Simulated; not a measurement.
A set of 12 reactions (ligand exchange), with CCSD(T)/CBS values in kJ/mol:

| reaction | ΔE |
| --- | --- |
| `O[SiH](O)[SiH2]Cl` + H–F → `O[SiH](O)[SiH2]F` + HCl | -22.5 |
| `B[NH][AlH][SiH](F)Cl` + HCl → `F[SiH](Cl)Cl` + `B[NH][AlH2]` | -106.0 |
| `C[O][In]([SH])[Cl]` + HCl → `[SH][In]([Cl])[Cl]` + CH₃OH | -85.6 |
| `FB(F)OC(F)(F)F` + HCl → `FB(Cl)OC(F)(F)F` + H–F | 61.3 |
| `C[SiH2]C(F)(F)Cl` + NH₃ → `C[SiH2]N` + `FC(F)Cl` | -61.5 |
| `C[SiH2][Se][SiH3]` + `C[SeH]` → `C[Se][Se][SiH3]` + `C[SiH3]` | 53.2 |
| `[OH][Hf]([F])([F])[I]` + HCl → `[F][Hf]([F])([Cl])[I]` + H₂O | -22.4 |
| `C[CH](C)[Ge][OH]` + CH₃OH → `C[O][Ge][OH]` + `CCC` | -124.7 |
| `[SiH3][N]([SiH3])[ZnH]` + CH₃OH → `C[O][ZnH]` + `[SiH3]N[SiH3]` | 11.9 |
| `[OH][Ga]([SiH3])[SH]` + `C[O][Al]([OH])[OH]` → `C[O][Al]([OH])[O][SiH3]` + `[OH][GaH][SH]` | -83.2 |
| `C[SiH](N)BCl` + H–F → `C[SiH](N)BF` + HCl | -31.0 |
| `[SiH3][N]([SiH3])[ZnH]` + `CNC` → `C[N](C)[ZnH]` + `[SiH3]N[SiH3]` | 41.7 |

Program: an electronic-structure code. Geometries: PBE0-D4/def2-TZVP. ΔE: electronic, gas phase. CBS: MP2 limit from def2 TZ/QZ plus the TZ coupled-cluster correction, frozen cores. This one scheme is used for every species. DFT in def2-TZVPP. B3LYP here is the variant with VWN-RPA as its local correlation; programs differ in this. Elements past krypton have def2 core potentials. For Ga, Ge, Hf, I, In, Se outer-core shells are correlated without core-valence functions, which leaves a few kJ/mol of doubt a bond. Scalar relativity is left out up to krypton. Each species was taken in one conformer, which may not be the lowest.

(1) Give the mean, mean absolute and largest difference (level minus CCSD(T)/CBS, kJ/mol) for: PBE-D4, PBE0-D4, ωB97X-V, ωB97M-V, PBE, r2SCAN, B3LYP, HF/def2-TZVPP, MP2/def2-TZVPP, CCSD/def2-TZVPP, HF/def2-QZVPP, MP2/def2-QZVPP, SCS-MP2/def2-QZVPP, MP2/CBS(def2). (An estimate is asked.)

The largest T1 diagnostic in the set is 0.017, for `C[O][ZnH]` (customary mark 0.02).

CCSD(T)/CBS is a level of theory with its own doubt, and the functionals carry their triple-zeta basis error, so these figures describe this set and don't rank the functionals.

## Answers

(1) The program gave:
```csv
level,mean,mean absolute,largest
PBE-D4,2.1,6.6,23.2
PBE0-D4,1.0,4.0,13.0
ωB97X-V,-2.4,4.1,-9.0
ωB97M-V,-2.6,4.1,-7.6
PBE,0.0,6.9,22.8
r2SCAN,-2.6,4.0,-11.6
B3LYP,-6.3,8.9,-16.3
HF/def2-TZVPP,-11.1,16.5,-31.7
MP2/def2-TZVPP,-1.7,3.3,-9.2
CCSD/def2-TZVPP,-1.5,4.2,7.5
HF/def2-QZVPP,-11.9,17.2,-34.9
MP2/def2-QZVPP,-1.8,3.6,-10.7
SCS-MP2/def2-QZVPP,-3.6,4.2,-12.6
MP2/CBS(def2),-1.5,4.0,-11.2
```

Wall times of runs on species here (2 to 13 atoms): PBE-D4/def2-TZVPP single point (37 runs), 0.2 to 4.8 s each on 2 to 4 threads, plus one NVIDIA H100 GPU for one of the runs; wB97X-V/def2-TZVPP single point (37 runs), 0.4 to 15 s each on 2 to 4 threads, plus one NVIDIA H100 GPU for one of the runs; MP2/def2-QZVPP single point (26 runs), 2.5 to 56 s each on 2 to 4 threads, plus one NVIDIA H100 GPU for 2 of the runs; PBE0-D4/def2-TZVP vibrational analysis (34 runs), 0.8 s to 4.4 min each on 2 to 4 threads, plus one NVIDIA H100 GPU for 2 of the runs. They ran on various AMD EPYC, Arm Neoverse and Intel Xeon processors (where recorded). Some hosts and some GPUs were shared, so the times are rough. The program was a development build.
